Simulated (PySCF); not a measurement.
PySCF input (M06-2X/def2-TZVPD):

```python
from pyscf import gto, scf, dft

mol = gto.M(
    atom='''
    Sn    0.13048614   -0.08034171    0.14751107
    O     0.91486065    0.50158195   -1.49450894
    O    -1.73039902    0.00055375    0.57256472
    ''',
    basis='def2-tzvpd',
    ecp='def2-tzvp',
    charge=-1,
    spin=1,
    verbose=4,
)

mf = dft.UKS(mol, xc='m062x').density_fit(auxbasis='def2-universal-jkfit')
mf.grids.level = 4
mf.conv_tol = 1e-9
mf.max_cycle = 100
mf.max_memory = 1500
mf.kernel()
if not mf.converged:
    mf = mf.newton()
    mf.kernel(mf.make_rdm1())
for _ in range(2):
    mo, _, stable, _ = mf.stability(return_status=True)
    if stable:
        break
    mf.kernel(mf.make_rdm1(mo, mf.mo_occ))
mf.analyze()
```

Output:

```
ECP def2-tzvp not found for  O
PySCF version 2.14.0

[INPUT] verbose = 4
[INPUT] num. atoms = 3
[INPUT] num. electrons = 39
[INPUT] charge = -1
[INPUT] spin (= nelec alpha-beta = 2S) = 1
[INPUT] symmetry False subgroup None
[INPUT] Mole.unit = angstrom
[INPUT] Symbol           X                Y                Z      unit          X                Y                Z       unit  Magmom
[INPUT]  1 Sn     0.130486140000  -0.080341710000   0.147511070000 AA    0.246583067652  -0.151823828279   0.278755522642 Bohr   0.0
[INPUT]  2 O      0.914860650000   0.501581950000  -1.494508940000 AA    1.728836070642   0.947852514525  -2.824212587314 Bohr   0.0
[INPUT]  3 O     -1.730399020000   0.000553750000   0.572564720000 AA   -3.269980234016   0.001046435841   1.081990509388 Bohr   0.0

nuclear repulsion = 107.474658568817
number of shells = 46
number of NR pGTOs = 207
number of NR cGTOs = 136
basis = def2-tzvpd
ecp = def2-tzvp

******** <class 'pyscf.df.df_jk.DFUKS'> ********
method = DFUKS
initial guess = minao
damping factor = 0
level_shift factor = 0
DIIS = <class 'pyscf.scf.diis.CDIIS'>
diis_start_cycle = 1
diis_space = 8
diis_damp = 0
SCF conv_tol = 1e-09
SCF conv_tol_grad = None
SCF max_cycles = 100
direct_scf = False
number electrons alpha = 20  beta = 19
XC library pyscf.dft.libxc version 7.1.2
    S. Lehtola, C. Steigemann, M. J. T. Oliveira, and M. A. L. Marques,  SoftwareX 7, 1–5 (2018)
XC functionals = m062x
    Y. Zhao and D. G. Truhlar,  Theor. Chem. Acc. 120, 215 (2008)
    Y. Zhao and D. G. Truhlar,  Theor. Chem. Acc. 120, 215 (2008)
radial grids:
    Treutler-Ahlrichs [JCP 102, 346 (1995); DOI:10.1063/1.469408] (M4) radial grids

becke partition: Becke, JCP 88, 2547 (1988); DOI:10.1063/1.454033
pruning grids: <function nwchem_prune>
grids dens level: 4
symmetrized grids: False
atomic radii adjust function: <function treutler_atomic_radii_adjust>
small_rho_cutoff = 0
Set gradient conv threshold to 3.16228e-05
tot grids = 88648
******** <class 'pyscf.df.df.DF'> ********
auxbasis = def2-universal-jkfit
init E= -327.429085560715
  alpha nocc = 20  HOMO = -0.700302685448925  LUMO = -0.536892956077317
  beta  nocc = 19  HOMO = -0.751260465762534  LUMO = -0.700302685448932

WARN: HOMO -0.700302685448925 >= LUMO -0.700302685448932

[...]
  beta  nocc = 19  HOMO = -0.114012318133194  LUMO = 0.079990677367217
  HOMO = -0.0953217727635  LUMO = 0.0799906773672  gap/eV = 4.77049
Extra cycle  E= -364.692725928146  delta_E= 8.64e-12  |g|= 1.44e-05  |ddm|= 1.89e-05
converged SCF energy = -364.692725928146  <S^2> = 0.77907445  2S+1 = 2.0288661
uhf_internal: lowest eigs of H = [0.08975492 0.09596031 0.13675409]
<class 'pyscf.df.df_jk.DFUKS'> wavefunction is stable in the internal stability analysis
**** SCF Summaries ****
Total Energy =                        -364.692725928146046
Nuclear Repulsion Energy =             107.474658568816920
One-electron Energy =                 -806.908552319238197
Two-electron Energy =                  334.741167822275202
Two-electron Coulomb Energy =          370.026424357689280
DFT Exchange-Correlation Energy =      -35.285256535414049
HOMO-LUMO gap [eV] =                     4.770494754620234
**** MO energy ****
                             alpha | beta                alpha | beta
MO #1   energy= -19.3916577188253  | -19.3851782307242  occ= 1 | 1
MO #2   energy= -19.3916498610755  | -19.3851675917772  occ= 1 | 1
MO #3   energy= -5.13377146254655  | -5.13230123395773  occ= 1 | 1
MO #4   energy= -3.45494318938882  | -3.45422713168905  occ= 1 | 1
MO #5   energy= -3.44800371327236  | -3.44550167833993  occ= 1 | 1
MO #6   energy= -3.43987228900836  | -3.43911726957677  occ= 1 | 1
MO #7   energy= -0.975297587712518 | -0.972046053052983 occ= 1 | 1
MO #8   energy= -0.969932474078757 | -0.965191606766749 occ= 1 | 1
MO #9   energy= -0.964013614490266 | -0.96225418983121  occ= 1 | 1
MO #10  energy= -0.959598069012021 | -0.956740861913779 occ= 1 | 1
MO #11  energy= -0.957249296710408 | -0.956144232319987 occ= 1 | 1
MO #12  energy= -0.78393007170776  | -0.758247632463278 occ= 1 | 1
MO #13  energy= -0.771363376097821 | -0.745401304568144 occ= 1 | 1
MO #14  energy= -0.302098305071397 | -0.266375855786428 occ= 1 | 1
MO #15  energy= -0.205382468855589 | -0.154941671801507 occ= 1 | 1
MO #16  energy= -0.175032977285713 | -0.147279773024074 occ= 1 | 1
MO #17  energy= -0.166719032876734 | -0.14245151443275  occ= 1 | 1
MO #18  energy= -0.138592527816083 | -0.122130502809448 occ= 1 | 1
MO #19  energy= -0.136999048312311 | -0.114012318133194 occ= 1 | 1
MO #20  energy= -0.0953217727635476 | 0.079990677367217  occ= 1 | 0
MO #21  energy= 0.135770322293507  | 0.137763040525814  occ= 0 | 0
MO #22  energy= 0.151067035267115  | 0.155420752654588  occ= 0 | 0
MO #23  energy= 0.174000987586832  | 0.165416213277125  occ= 0 | 0
MO #24  energy= 0.190465093618593  | 0.171414567435849  occ= 0 | 0
MO #25  energy= 0.213696325634422  | 0.203755915881239  occ= 0 | 0
MO #26  energy= 0.216933482741664  | 0.206405968043776  occ= 0 | 0
MO #27  energy= 0.230442021523962  | 0.214787681203759  occ= 0 | 0
MO #28  energy= 0.236977592210813  | 0.229403238026279  occ= 0 | 0
MO #29  energy= 0.250806191309976  | 0.24743761363892   occ= 0 | 0
MO #30  energy= 0.260390438933519  | 0.261655552083469  occ= 0 | 0
MO #31  energy= 0.2644867669166    | 0.265198828903669  occ= 0 | 0
MO #32  energy= 0.282439569781996  | 0.284023705433863  occ= 0 | 0
MO #33  energy= 0.29805697075771   | 0.291996279267624  occ= 0 | 0
MO #34  energy= 0.299254044474339  | 0.293962150682345  occ= 0 | 0
MO #35  energy= 0.299980967797642  | 0.297440580949364  occ= 0 | 0
MO #36  energy= 0.327277315398355  | 0.318057865018027  occ= 0 | 0
MO #37  energy= 0.356904163081317  | 0.354117110736819  occ= 0 | 0
MO #38  energy= 0.38699615122373   | 0.390875328379057  occ= 0 | 0
MO #39  energy= 0.420269979461313  | 0.42356757300082   occ= 0 | 0
MO #40  energy= 0.460029522959156  | 0.462829278859147  occ= 0 | 0
MO #41  energy= 0.46275350831276   | 0.469480754352106  occ= 0 | 0
MO #42  energy= 0.481676590159895  | 0.479750452145234  occ= 0 | 0
MO #43  energy= 0.511500294515958  | 0.508590851979417  occ= 0 | 0
MO #44  energy= 0.539434480377729  | 0.532817543521627  occ= 0 | 0
MO #45  energy= 0.569542994316635  | 0.566976228540812  occ= 0 | 0
MO #46  energy= 0.574284242351037  | 0.57079496950446   occ= 0 | 0
MO #47  energy= 0.612137421636537  | 0.610962643660352  occ= 0 | 0
MO #48  energy= 0.628419333217306  | 0.627044227461654  occ= 0 | 0
MO #49  energy= 0.650022984225301  | 0.650013686555362  occ= 0 | 0
MO #50  energy= 0.657958750767304  | 0.653294732371926  occ= 0 | 0
MO #51  energy= 0.717119683732404  | 0.714788194574875  occ= 0 | 0
MO #52  energy= 0.722430431818661  | 0.718190484836549  occ= 0 | 0
MO #53  energy= 0.727352982801631  | 0.720134904285517  occ= 0 | 0
MO #54  energy= 0.732660511181426  | 0.726522940386909  occ= 0 | 0
MO #55  energy= 0.78667289129332   | 0.785990113208806  occ= 0 | 0
MO #56  energy= 0.788290927052668  | 0.786036258746218  occ= 0 | 0
MO #57  energy= 0.901894968693463  | 0.903277163710666  occ= 0 | 0
MO #58  energy= 0.902522156524493  | 0.908993346114978  occ= 0 | 0
MO #59  energy= 0.931478354324979  | 0.933999593912792  occ= 0 | 0
MO #60  energy= 0.940929354921915  | 0.936133001588416  occ= 0 | 0
MO #61  energy= 0.976507744139574  | 0.976182233038233  occ= 0 | 0
MO #62  energy= 0.982610067358278  | 0.99051327821945   occ= 0 | 0
MO #63  energy= 1.02791297556731   | 1.03285703770046   occ= 0 | 0
MO #64  energy= 1.03635686272571   | 1.03870916539862   occ= 0 | 0
MO #65  energy= 1.06749809350544   | 1.06893306609199   occ= 0 | 0
MO #66  energy= 1.09612492757942   | 1.09593451899898   occ= 0 | 0
MO #67  energy= 1.18361691737534   | 1.17188814469954   occ= 0 | 0
MO #68  energy= 1.21214894839133   | 1.21037150836815   occ= 0 | 0
MO #69  energy= 1.22121786040888   | 1.21613230132196   occ= 0 | 0
MO #70  energy= 1.22823780102155   | 1.22213938254851   occ= 0 | 0
MO #71  energy= 1.23989460197397   | 1.23766823923762   occ= 0 | 0
MO #72  energy= 1.26112031264191   | 1.25657381232878   occ= 0 | 0
MO #73  energy= 1.29032523793991   | 1.29320307824283   occ= 0 | 0
MO #74  energy= 1.39400131407144   | 1.39448755929766   occ= 0 | 0
MO #75  energy= 1.404396074725     | 1.40502336719492   occ= 0 | 0
MO #76  energy= 1.40545946405619   | 1.40644576967009   occ= 0 | 0
MO #77  energy= 1.40589358085751   | 1.41338204218549   occ= 0 | 0
MO #78  energy= 1.52897793499147   | 1.53478051239623   occ= 0 | 0
MO #79  energy= 1.57934755084311   | 1.58101355446032   occ= 0 | 0
MO #80  energy= 2.00111569254868   | 2.00747198612015   occ= 0 | 0
MO #81  energy= 2.01050504781055   | 2.0170350173568    occ= 0 | 0
MO #82  energy= 2.01761416350314   | 2.02570434964099   occ= 0 | 0
MO #83  energy= 2.02575632140167   | 2.033372551582     occ= 0 | 0
MO #84  energy= 2.09736735840209   | 2.1086629928338    occ= 0 | 0
MO #85  energy= 2.1431237505325    | 2.15329075788816   occ= 0 | 0
MO #86  energy= 2.18099751394333   | 2.18879196441374   occ= 0 | 0
MO #87  energy= 2.26591033416687   | 2.27544500935856   occ= 0 | 0
MO #88  energy= 2.39651349422789   | 2.4021872814833    occ= 0 | 0
MO #89  energy= 2.51513341518127   | 2.50884704924191   occ= 0 | 0
MO #90  energy= 2.51946316731955   | 2.51495555108035   occ= 0 | 0
MO #91  energy= 2.57241566577058   | 2.57665687557475   occ= 0 | 0
MO #92  energy= 2.61005931517651   | 2.61362513065059   occ= 0 | 0
MO #93  energy= 2.63760577735194   | 2.63354052125958   occ= 0 | 0
MO #94  energy= 2.65581106061482   | 2.65580889688603   occ= 0 | 0
MO #95  energy= 2.71712376597707   | 2.71703910034405   occ= 0 | 0
MO #96  energy= 2.77915359746581   | 2.77290164843941   occ= 0 | 0
MO #97  energy= 3.01718304664831   | 3.03113701866404   occ= 0 | 0
MO #98  energy= 3.04344943959213   | 3.0567247071569    occ= 0 | 0
MO #99  energy= 3.04668255057728   | 3.06888938166503   occ= 0 | 0
MO #100 energy= 3.13187264438163   | 3.14993939974606   occ= 0 | 0
MO #101 energy= 3.25703360220214   | 3.27426798229885   occ= 0 | 0
MO #102 energy= 3.37096120497046   | 3.3878587315442    occ= 0 | 0
MO #103 energy= 3.56213927075558   | 3.57932993361636   occ= 0 | 0
MO #104 energy= 3.62559708164327   | 3.64545344487817   occ= 0 | 0
[...]
```
